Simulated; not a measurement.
Ideal-gas functions of CH3AlBF (`F[B]1[CH2][AlH]1`) at 600 K and 1 bar, from a frequency run at PBE0-D4/def2-TZVP.

Molar mass 71.83 g/mol, point group C1 (symmetry number 1), electronic degeneracy 1, moments of inertia 34.829, 127.868, 161.436 u Å². Harmonic wavenumbers (cm⁻¹, unscaled): 162, 282, 370, 425, 469, 482, 629, 744, 848, 1045, 1447, 1514, 1919, 2950, 3136.

Use S(trans) = R[1.5 ln M + 2.5 ln T − 1.1517]; rotational temperatures θ = 24.2544 K / I; S(rot) = R[ln(√π/σ · √(T³/θAθBθC)) + 1.5]; for each mode x = 1.438777 ν̃/T, S = R[x/(eˣ − 1) − ln(1 − e⁻ˣ)] and H = RT x/(eˣ − 1); 1 cm⁻¹ = 0.0119627 kJ/mol; R = 8.31446 J/(mol·K).

Problem. By hand: the entropy, in J/(mol·K).

Solution. Translation 176.7. Rotation: θ = 0.6964, 0.1897, 0.1502 K, giving 113.3. Vibration, mode by mode: 16.23, 11.72, 9.58, 8.51, 7.76, 7.56, 5.64, 4.52, 3.71, 2.56, 1.19, 1.05, 0.47, 0.06, 0.04, in all 80.6. Electronic 0.0. Sum 370.6 J/(mol·K).

Problem. By hand: H − E and G − E in kJ/mol, counted from the electronic energy.

Solution. Zero-point energy ½ × 16422 × 0.0119627 = 98.2; thermal vibration 26.8; translation, rotation and pV give 4 RT = 20.0. H − E = 145.0 kJ/mol, and G − E = 145.0 − 600 × 370.6/1000 = -77.4 kJ/mol.

Vibration gives 22 % of the entropy. The sum counts one conformer and one mirror image; others add a mixing term.

Wall times of runs on this molecule (7 atoms): PBE0-D4/def2-TZVP relaxation, 24 s; PBE0-D4/def2-TZVP vibrational analysis, 57 s. They ran on 2 threads of Arm Neoverse V2. The hosts were shared with other jobs. The program was a development build.
